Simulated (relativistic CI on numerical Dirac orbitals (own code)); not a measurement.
# Pa⁷³⁺: q coefficients and field-shift factors

Calculated at this level of theory: Dirac-Coulomb-Breit CI, orbitals from a KLI potential per configuration, derivatives by finite differences, unscaled Slater integrals, QED left out (own radial code, finite nucleus).

Configurations in the expansion (outside the closed core [Ne]): 3s2 3p6, 3s2 3p5 3d, 3s 3p6 3d, 3p6 3d2, 3p5 3d3. Double excitations out of closed p, d and f shells are left out; levels of such configurations are missing from the list, as are those of other unlisted configurations, and high levels can miss mixing partners.

With x = (α/α₀)² − 1 an excitation energy changes as ω = ω₀ + qx; K = 2q/ω₀ is the relative enhancement. Terms are leading LS components, so labels can repeat. The field-shift factor is F = δν/δ⟨r²⟩ for the transition from the lowest level.

Lowest level 3s2 3p6 1S_0.

```csv
Level,ω₀ (cm⁻¹),q (cm⁻¹),F (GHz/fm²)
3s2 3p5 3d 3P°_0,2527813,239500,90.9
3s2 3p5 3d 3P°_1,2658745,253500,93.5
3s2 3p5 3d 3F°_3,2681025,223100,92
3s2 3p5 3d 3D°_2,2729968,235700,93
3s2 3p5 3d 3F°_4,4250875,1.922e+06,202
3s2 3p5 3d 1D°_2,4312951,1.936e+06,202
3s2 3p5 3d 3D°_3,4428710,1.937e+06,205
3s2 3p5 3d 1P°_1,4740733,1.966e+06,192
3s2 3p5 3d 3F°_2,10351440,1.091e+07,-4490
3s2 3p5 3d 3D°_1,10747236,1.098e+07,-4510
3s2 3p5 3d 3P°_2,12017738,1.263e+07,-4380
3s2 3p5 3d 3F°_3,12069887,1.263e+07,-4390
3s 3p6 3d 3D_1,12924910,1.174e+07,-42000
3s 3p6 3d 3D_2,13001675,1.175e+07,-42100
3s 3p6 3d 3D_3,14568201,1.344e+07,-41900
3s 3p6 3d 1D_2,14718312,1.348e+07,-42100
3p6 3d2 3F_2,26027238,2.349e+07,-84100
3p6 3d2 3P_0,26297817,2.352e+07,-84100
3p6 3d2 3F_3,27629211,2.52e+07,-84000
3p6 3d2 3P_2,27745404,2.52e+07,-84000
3p6 3d2 1G_4,27777652,2.519e+07,-84000
3p6 3d2 3P_1,27806228,2.522e+07,-84000
3p5 3d3 3D°_2,28591160,2.372e+07,-83800
```

At this charge energies of transitions that change n are usually good to better than 1 %, and those within a shell (Δn = 0) to a few per cent.

**Question.** Which transition from the lowest level has the largest |K|?

**Answer.** 3s2 3p5 3d 3F°_2 at 10351440 cm⁻¹, K = 2.11.
